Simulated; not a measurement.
Consider the redistribution: `[CH3][Mo](=[NH])(=[NH])[F]` + `[Cl][Y]([Cl])[Cl]` → `[CH3][Mo](=[NH])(=[NH])[Cl]` + `[F][Y]([Cl])[Cl]`.

Computed with an electronic-structure code on PBE0-D4/def2-TZVP structures; ΔE is electronic, products minus reactants. CCSD(T)/CBS is the MP2 limit (def2-TZVPP, def2-QZVPP) plus CCSD(T) − MP2 in def2-TZVPP, frozen cores. DFT in def2-TZVPP. def2 core potentials past Kr. For Mo, Y outer-core shells are correlated without core-valence functions, which leaves a few kJ/mol of doubt a bond. Each species was taken in one conformer, which may not be the lowest.

```csv
level,ΔE (kcal/mol)
ωB97X-V,-2.9
revPBE,-3.7
```

Task: What does CCSD(T)/CBS give? (Estimate.)

Result: Computed: -5.3 kcal/mol. The listed levels differ from it by 2.4, 1.6 kcal/mol.

Largest T1 diagnostic among the species: 0.022, so the coupled-cluster value is less sure than usual.

The D4 term adds −1.1 kcal/mol with B3LYP and −0.6 kcal/mol with PBE0; it sums over pairs of atoms, weighted by their polarisabilities, and B3LYP, whose exchange is more repulsive, gets the larger term. From BLYP to BHLYP (50 % exact exchange), in def2-TZVPP and without D4, ΔE moves by +1.3 kcal/mol.

B3LYP here is the variant with VWN-RPA as its local correlation; programs differ in this.

CCSD(T)/CBS has its own doubt, a few kJ/mol and more with outer-core shells, so smaller differences from it don't rank the levels.

Wall-clock times of runs on species here (4 to 10 atoms): PBE0-D4/def2-TZVPP single point (4 runs), 1.1 to 3.2 s each; PBE0-D4/def2-TZVP vibrational analysis (3 runs), 16 s to 2.3 min each. They ran on 4 threads of various Arm Neoverse and Intel Xeon processors. The hosts were shared with other jobs. The program was a development build.
